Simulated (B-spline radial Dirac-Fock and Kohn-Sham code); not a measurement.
## Energy-loss ionisation edge M2 of Hs

System: atomic hassium, configuration [Rn] 5f14 6d6 7s2 (predicted ground configuration). These are calculated numbers from a B-spline atomic structure program; the model is the first Born approximation with generalised oscillator strengths from a Dirac-Hartree-Slater potential (longitudinal and transverse terms; continuum final states only, so no white lines or fine structure). The edge is taken at 8820.6 eV (orbital energy of the model).

Partial cross sections σ(β, Δ) in barn, integrated over a window Δ above the edge and up to the collection semi-angle β, for parallel illumination:

| E₀ (kV) | β (mrad) | Δ = 25 eV | Δ = 50 eV | Δ = 100 eV | Δ = 200 eV | Δ = 300 eV |
| --- | --- | --- | --- | --- | --- | --- |
| 60 | 10 | 0.00354 | 0.00796 | 0.0169 | 0.0344 | 0.0510 |
| 60 | 20 | 0.0139 | 0.0313 | 0.0664 | 0.135 | 0.201 |
| 60 | 50 | 0.0765 | 0.174 | 0.372 | 0.759 | 1.13 |
| 80 | 50 | 0.0988 | 0.222 | 0.472 | 0.961 | 1.43 |
| 100 | 100 | 0.270 | 0.626 | 1.36 | 2.82 | 4.22 |
| 120 | 5 | 0.00205 | 0.00446 | 0.00927 | 0.0186 | 0.0276 |
| 120 | 10 | ? | ? | ? | ? | ? |
| 120 | 20 | 0.0302 | 0.0661 | 0.138 | 0.278 | 0.411 |
| 120 | 50 | 0.132 | 0.294 | 0.623 | 1.27 | 1.89 |
| 200 | 5 | 0.00377 | 0.00813 | 0.0168 | 0.0335 | 0.0495 |
| 200 | 10 | 0.0147 | 0.0318 | 0.0657 | 0.131 | 0.194 |
| 200 | 20 | 0.0516 | 0.112 | 0.232 | 0.467 | 0.692 |
| 200 | 100 | 0.296 | 0.695 | 1.53 | 3.18 | 4.78 |
| 300 | 10 | 0.0251 | 0.0540 | 0.111 | 0.222 | 0.328 |

Problem. Give the row for 120 kV and 10 mrad.

Solution. 0.00805 b for 25 eV, 0.0176 b for 50 eV, 0.0365 b for 100 eV, 0.0734 b for 200 eV, 0.109 b for 300 eV.
